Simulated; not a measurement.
Exchange energies: the exact (Fock) value of the Kohn-Sham orbitals and density-functional approximations, as 100 (|E| - |E exact|)/|E exact|, negative where the magnitude is too small. Species: He+ 1s1; Cu25+ [He] 2s2. All-electron calculation, non-relativistic Kohn-Sham, exchange-only B88, spin-polarised, spherical densities, point nucleus. Program: a radial shooting solver on a logarithmic mesh with Libxc functionals. Every spin shell is full or empty, so the densities are truly spherical. Functionals are evaluated on that one density, not self-consistently.

| functional | He+ | Cu25+ |
|---|---|---|
| exact (hartree) | -0.620064 | -23.1558 |
| LDA | -14.13 | -12.41 |
| PBE | -1.88 | -0.89 |
| PBEsol | -6.17 | -5.10 |
| revPBE | -0.41 | +0.26 |
| OPTX | -0.45 | 0.00 |
| AM05 | -10.92 | -9.83 |
| SOGGA | -6.39 | -5.24 |
| B86b | -0.93 | -0.04 |
| EV93 | +3.98 | +4.35 |
| TPSS | +0.11 | +0.57 |
| revTPSS | +0.09 | +0.34 |
| r2SCAN | +0.11 | -0.56 |
| MS2 | +0.15 | +0.54 |
| MVS | +0.12 | -0.79 |

Of two timed runs behind this, the shorter took 0.05 s of wall time and the longer 0.07 s, on one thread (processor not recorded).
